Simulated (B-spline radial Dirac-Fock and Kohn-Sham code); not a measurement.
# Photoabsorption cross section of Hs⁵⁺ by shell

System: the Hs⁵⁺ ion, configuration [Rn] 5f14 6d3 (predicted ground configuration).

Input of the calculation (task.json; shells as n, l, electrons):

```json
{"items": [{
  "Z": 108,
  "q": 5,
  "cfg": [[1, 0, 2], [2, 0, 2], [2, 1, 6], [3, 0, 2], [3, 1, 6], [3, 2, 10], [4, 0, 2], [4, 1, 6], [4, 2, 10], [4, 3, 14], [5, 0, 2], [5, 1, 6], [5, 2, 10], [5, 3, 14], [6, 0, 2], [6, 1, 6], [6, 2, 3]],
  "A": 269,
  "rrms": 5.9666,
  "do": ["binding", "quiet", "photo", "scan"],
  "hv": [38.2, 104.0, 121.0, 155.0, 184.0, 244.0, 288.0, 875.0, 1040.0, 2050.0, 2340.0, 5670.0, 7450.0, 9150.0, 11100.0, 11600.0, 13300.0, 13600.0, 36000.0, 39000.0, 62700.0, 88800.0, 102000.0, 118000.0]
}]}
```

Command: `python xray_run.py task.json out`

The computed values come from an atomic code on a B-spline grid: Dirac-Hartree-Slater photoionisation with all multipoles and Dirac-Fock thresholds.

Computed thresholds (eV): K 173097.9, L1 34831.9, L2 33774.2, L3 25056.7, M1 9362.7, M2 8871.3, M3 6766.7, M4 6020.7, M5 5648.1, N1 2699.5, N2 2465.1, N3 1870.2, N4 1508.1, N5 1408.2, N6 931.1, N7 903.0, O1 729.0, O2 626.0, O3 463.9, O4 312.6, O5 288.8, O6 111.2, O7 106.8, P1 174.9, P2 137.6, P3 104.4, P4 63.18, P5 60.72.

```
photon energy (eV)  total (b)  K (%)  L (%)  M (%)  N (%)  O (%)  P (%)
               104     394100      –      –      –      –      –  100.0
               121  2.792e+07      –      –      –      –   97.8    2.2
               155  2.065e+07      –      –      –      –   96.4    3.6
               184  9.184e+06      –      –      –      –   93.7    6.3
               244  1.215e+06      –      –      –      –   75.4   24.6
               288     387200      –      –      –      –   44.5   55.5
               875     871600      –      –      –      –   95.1    4.9
              1040  4.081e+06      –      –      –   82.7   16.5    0.8
              2050  1.336e+06      –      –      –   82.7   16.4    1.0
              2340  1.005e+06      –      –      –   82.2   16.8    1.0
              5670     290200      –      –   53.5   37.2    8.6    0.8
              7450     238300      –      –   70.7   23.2    5.5    0.6
              9150     148300      –      –   71.7   22.2    5.5    0.6
             11100      95520      –      –   72.8   21.3    5.3    0.6
             11600      85580      –      –   72.8   21.2    5.4    0.6
             13300      60770      –      –   72.7   21.2    5.4    0.7
             13600      57460      –      –   72.7   21.2    5.4    0.7
             36000      17610      –   72.6   19.9    5.7    1.6    0.3
             39000      14460      –   72.8   19.7    5.6    1.5    0.3
             62700       4379      –   73.8   19.0    5.4    1.5    0.3
             88800       1787      –   74.1   18.7    5.4    1.5    0.3
            102000       1248      –   74.2   18.7    5.3    1.5    0.3
            118000      855.0      –   74.3   18.6    5.3    1.5    0.3
```

Run: 7.2 s of CPU time on 1 thread of Intel(R) Xeon(R) 6975P-C (shared host), peak memory 0.48 GiB.
